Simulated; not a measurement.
S IV, 13 electrons, occupied as [Ne] 3s2 3p1 (the NIST ground configuration). Method: scalar-relativistic Kohn-Sham, XLYP, spin-polarised, spherical densities, point nucleus; open shells are filled with parallel spins first; computed with a radial shooting solver on a logarithmic mesh with Libxc functionals.

Normalised radial functions P(r) = r R(r), r in bohr:

```
   r/bohr * 3s up (the largest magnitude, 0.902, reaches the edge; | marks zero)
 0.008303                             |  *
  0.01064                             |  *
  0.01353                             |   *
  0.01733                             |    *
  0.02221                             |     *
  0.02824                             |     *
  0.03618                             |      *
    0.046                             |      *
  0.05895                             |      *
  0.07494                             |     *
  0.09603                             |   *
   0.1231                             |*
   0.1564                         *   |
   0.2005                     *       |
   0.2548                 *           |
   0.3266               *             |
   0.4151                  *          |
    0.532                        *    |
   0.6817                             |     *
   0.8667                             |                *
    1.111                             |                        *
    1.412                             |                          *
    1.809                             |                     *
      2.3                             |             *
    2.947                             |     *
    3.777                             | *
    4.801                             *
    6.153                             *
```

3s up: eigenvalue -52.857 eV, 2 radial nodes at r = 0.129, 0.596 bohr, <r> = 1.52 bohr, 90 % of the charge inside 2.25 bohr.

Run time: the run behind this needed 0.18 s (wall time) on one thread (processor not recorded).
